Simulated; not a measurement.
Reactions of C$_{2}$H$_{7}$BFN (`CN(C)BF`).

Gas-phase electronic energies from the program, PBE0-D4/def2-TZVP geometries. CBS: MP2 limit from def2 TZ/QZ plus the TZ coupled-cluster correction, frozen cores. This one scheme is used for every species. Functionals use def2-TZVPP. Triplets are unrestricted, without spin–orbit coupling. For Br outer-core shells are correlated without core-valence functions, which leaves a few kJ/mol of doubt a bond. Scalar relativity is left out up to krypton. One conformer a species, not always the lowest.

```json
{"reaction": "2 `CN(C)BF` → `BN(C)C` + `CN(C)B(F)F`", "PBE-D4 (kJ/mol)": "0", "CCSD(T)/CBS(def2) (kJ/mol)": "-3"}
{"reaction": "`CN(C)BF` + NH₃ → `CN(C)BN` + H–F", "PBE-D4 (kJ/mol)": "48", "CCSD(T)/CBS(def2) (kJ/mol)": "49"}
{"reaction": "`CN(C)BF` → `BF` + `C=NC`", "PBE-D4 (kJ/mol)": "265", "CCSD(T)/CBS(def2) (kJ/mol)": "261"}
{"reaction": "`CN(C)BF` + `NC[SiH2]N` → `CN[SiH2]CN` + `CNBF`", "PBE-D4 (kJ/mol)": "20", "CCSD(T)/CBS(def2) (kJ/mol)": "22"}
{"reaction": "`CN(C)BF` → `BCC(N)F`", "PBE-D4 (kJ/mol)": "283", "CCSD(T)/CBS(def2) (kJ/mol)": "288"}
{"reaction": "`CN(C)BF` + CH₄ → `CBN(C)C` + H–F", "PBE-D4 (kJ/mol)": "138", "CCSD(T)/CBS(def2) (kJ/mol)": "138"}
{"reaction": "`CN(C)BF` → `CNBF` + `[CH2]` (triplet)", "PBE-D4 (kJ/mol)": "421", "CCSD(T)/CBS(def2) (kJ/mol)": "415"}
{"reaction": "`CN(C)BF` + NH₃ → `NBF` + `CNC`", "PBE-D4 (kJ/mol)": "14", "CCSD(T)/CBS(def2) (kJ/mol)": "17"}
{"reaction": "`CN(C)BF` + `OB(Br)Br` → `COB(Br)Br` + `CNBF`", "PBE-D4 (kJ/mol)": "28", "CCSD(T)/CBS(def2) (kJ/mol)": "28"}
{"reaction": "`CN(C)BF` + `N=C=O` → `O=C=NBF` + `CNC`", "PBE-D4 (kJ/mol)": "34", "CCSD(T)/CBS(def2) (kJ/mol)": "35"}
```

Largest T1 diagnostic: 0.018, for `N=C=O`.

Wall times of runs on species here (2 to 15 atoms): PBE-D4/def2-TZVPP single point (21 runs), 0.2 to 6.5 s each on 2 to 4 threads; PBE0-D4/def2-TZVP vibrational analysis (18 runs), 1.2 s to 5 min each on 2 to 4 threads, plus one NVIDIA H100 GPU for one of the runs. They ran on various AMD EPYC, Arm Neoverse and Intel Xeon processors (where recorded). Some hosts and some GPUs were shared, so the times are rough. The program was a development build.
